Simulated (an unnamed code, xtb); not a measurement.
**Ligand exchange: C2H5ClSi + SnH3(NH2) → C2H7NSi + SnH3Cl**

Gas-phase species: C2H5ClSi `C=C[SiH2]Cl`, singlet; SnH3(NH2), singlet; C2H7NSi `C=C[SiH2]N`, singlet; SnH3Cl `[Cl][SnH3]`, singlet. The partners trade Cl for NH2: Si–Cl and Sn–NH2 bonds give way to Si–NH2 and Sn–Cl.

Shapes, held fixed at every level: PBE0-D4/def2-TZVP. Flexible molecules stand in one conformer, not always the lowest. Programs: unnamed code, xtb 6.7.1. The zero-point and thermal change to 298 K, harmonic and unscaled (PBE0-D4/def2-TZVP), is +0.5 kJ/mol.

```json
{"level": "GFN2-xTB", "kind": "semi-empirical", "ΔH(298 K) (kJ/mol)": "-61.0", "less CCSD(T)/def2-TZVPP": "-15.3"}
{"level": "HF/def2-SVP", "kind": "Hartree–Fock", "ΔH(298 K) (kJ/mol)": "-69.3", "less CCSD(T)/def2-TZVPP": "-23.6"}
{"level": "HF/def2-TZVPP", "kind": "Hartree–Fock", "ΔH(298 K) (kJ/mol)": "-62.7", "less CCSD(T)/def2-TZVPP": "-17.0"}
{"level": "SPW92/def2-TZVPP", "kind": "LDA", "ΔH(298 K) (kJ/mol)": "-51.0", "less CCSD(T)/def2-TZVPP": "-5.3"}
{"level": "r2SCAN-D4/def2-TZVPP", "kind": "meta-GGA", "ΔH(298 K) (kJ/mol)": "-51.6", "less CCSD(T)/def2-TZVPP": "-5.9"}
{"level": "B2PLYP/def2-TZVPP", "kind": "double hybrid", "ΔH(298 K) (kJ/mol)": "-50.1", "less CCSD(T)/def2-TZVPP": "-4.4"}
{"level": "CCSD(T)/def2-SVP", "kind": "coupled cluster or CI", "ΔH(298 K) (kJ/mol)": "-51.0", "less CCSD(T)/def2-TZVPP": "-5.3"}
{"level": "CCSD/def2-TZVPP", "kind": "coupled cluster or CI", "ΔH(298 K) (kJ/mol)": "-48.3", "less CCSD(T)/def2-TZVPP": "-2.6"}
{"level": "CCSD(T)/def2-TZVPP", "kind": "coupled cluster or CI", "ΔH(298 K) (kJ/mol)": "-45.7", "less CCSD(T)/def2-TZVPP": "0.0"}
```

The highest level, CCSD(T)/def2-TZVPP, gives ΔH(298 K) = -45.7 kJ/mol; the levels span -69.3 to -45.7. The column of differences is taken from that level and isn't an error. No measured value is set beside it here. For atoms past krypton def2 sets carry core potentials with scalar relativity. Outer-core shells of Sn are correlated, in sets that cover them unevenly.

Run times on various AMD EPYC, Arm Neoverse and Intel Xeon processors (where recorded), for example: PBE0-D4/def2-TZVP vibrational analysis in the unnamed code (4 runs, 5 to 11 atoms), 15 s to 5.3 min each on 2 threads. Some hosts were shared, so the times are rough. The unnamed code was a development build.
